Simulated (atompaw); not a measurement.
# manganese: variants of one PAW (atompaw) potential

Base potential:

```
Element                 : manganese
Generator               : atompaw 4.2.0.5
Type                    : PAW
Functional              : LDA (PW92)
Relativity              : scalar-relativistic
Frozen core             : [Ar]
Valence charge          : 7
Reference configuration : 3d5 4s1.5 4p0 (charge +0.5)
Partial waves           : 4s (bound): rc 3.00 bohr; 4s channel at 1.3 Ry: rc 3.00 bohr; 4p (bound, empty): rc 3.00 bohr; 4p channel at 2.45 Ry: rc 3.00 bohr; 3d (bound): rc 1.25 bohr; 3d channel at -0.45 Ry: rc 1.25 bohr
Local potential         : bessel scheme, radius 2.35 bohr
Core correction         : smooth core density matched at 1.65 bohr
Augmentation charge     : besselshape compensation charge, radius 2.55 bohr; PAW radius 3.00 bohr; waves and projectors: custom polynom gramschmidtortho
```

All-electron outer shells of the reference configuration (LDA (PW92), scalar-relativistic, ld1.x):

```tsv
shell	level (eV)	outermost node (bohr)	outermost maximum (bohr)
3p	-58.46	0.31	0.75
3d	-10.93	–	0.75
4s	-8.61	1.05	2.41
4p	-4.29	1.15	3.10
```

Cutoffs, loose and tight: the cutoffs (Ry, on a coarse ladder) from which the occupation-weighted sum of valence levels, in a spherical-Bessel basis at the reference potential, stays within 10 and 1 mRy of its value at 400 Ry. They see the waves, projectors and local potential, not the compensation charge or the core. A dash means not determined.

| change | outcome | cutoff, loose | cutoff, tight | bound ghosts |
| --- | --- | --- | --- | --- |
| base | generated | 80 Ry | 120 Ry | none |
| local potential bessel scheme, radius 1.38 bohr | failed: atompaw: The overlap operator has at least one negative eigenvalue! | – | – | – |
| local potential bessel scheme, radius 1.58 bohr | failed: atompaw: The overlap operator has at least one negative eigenvalue! | – | – | – |
| local potential bessel scheme, radius 1.80 bohr | generated | 80 Ry | 120 Ry | none |
| local potential bessel scheme, radius 2.14 bohr | generated | 80 Ry | 110 Ry | none |
| local potential bessel scheme, radius 2.42 bohr | generated | 80 Ry | 110 Ry | none |
| local potential bessel scheme, radius 2.62 bohr | generated | 80 Ry | 110 Ry | none |
| local potential bessel scheme, radius 2.92 bohr | generated | 80 Ry | 120 Ry | none |

Reading the sweep of the r_vloc (base included, trends over the rows without a ghost): The loose cutoff stays near 80 Ry. The generation fails at 1.38, 1.58 bohr.

Cost: 8 timed runs behind this (2 unconverged or failed) lasted 2.2 to 2.7 s of wall time each (median 2.6 s), on one thread (processor not recorded).
